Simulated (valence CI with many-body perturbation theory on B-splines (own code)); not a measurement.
# Energy levels of Sg⁴¹⁺

Method: valence CI with perturbative core correlation (CI+MBPT): five valence electrons over a frozen Dirac-Fock core [Kr] 4d10 4f14, radial functions for each j: 11 s, 11 p, 10 d, 8 f, 5 g, 2 h, with the one-electron correlation potential Σ1, the two-electron term Σ2, the three-electron term Σ3, Breit, model QED; selected CI, second order for the rest, scaled by the run's own slope (own B-spline code, finite nucleus).

The last digits are not significant, and no measured levels were compared; by estimate large intervals hold to a few tenths of a per cent, small ones and those within an open d or f shell to about a per cent. The list stops below the first excitations out of the core. The start configuration was taken from a lighter ion of the sequence.

Levels 1 to 9 of 9, with energies above the lowest level, (5s^2 5p1/2^2 5p3/2) J=3/2. "Leading %" is the weight of the configuration and term that name the level; weights of strongly mixed levels are sums over their largest components and can fall short. In the jj column 3d3/2^4 stands for four electrons in 3d with j = 3/2. Lifetimes count E1, E2, E3, M1 and M2 decay at the calculated energies, and are blank where another channel may lead or the interval is too uncertain; long ones can be off by a factor of two.

```
No.  Configuration  Term    J  E (cm⁻¹)  Leading %                  Leading jj  Lifetime
  1        5s2 5p3   2P°  3/2         0         49  5s^2 5p1/2^2 5p3/2 (100 %)          
  2     5s2 5p2 5d    2D  3/2   1207300         42  5s^2 5p1/2^2 5d3/2 (100 %)   22.4 ps
  3        5s2 5p3   4S°  3/2   1437300         55  5s^2 5p1/2 5p3/2^2 (100 %)   18.9 ns
  4        5s2 5p3   2D°  5/2   1470400         99   5s^2 5p1/2 5p3/2^2 (99 %)   41.3 ns
  5     5s2 5p2 5d    2D  5/2   1508300         35   5s^2 5p1/2^2 5d5/2 (99 %)   1.74 ps
  6        5s2 5p3   2P°  1/2   1515100         99   5s^2 5p1/2 5p3/2^2 (99 %)   25.3 ns
  7         5s 5p4    4P  5/2   2233400         68   5s 5p1/2^2 5p3/2^2 (97 %)   2.11 ps
  8         5s 5p4    2S  1/2   2329900         62   5s 5p1/2^2 5p3/2^2 (96 %)    928 fs
  9         5s 5p4    2P  3/2   2337300         48   5s 5p1/2^2 5p3/2^2 (94 %)    457 fs
```

The ionisation energy to 5s2 5p2 3P_0 of the next ion comes out as 1581.8 eV. All 9 levels together are meant to be complete up to 2524100 cm⁻¹.

A run of the calculation behind this took 2.2 min on one thread of Arm Neoverse V1. The host was shared with other jobs.
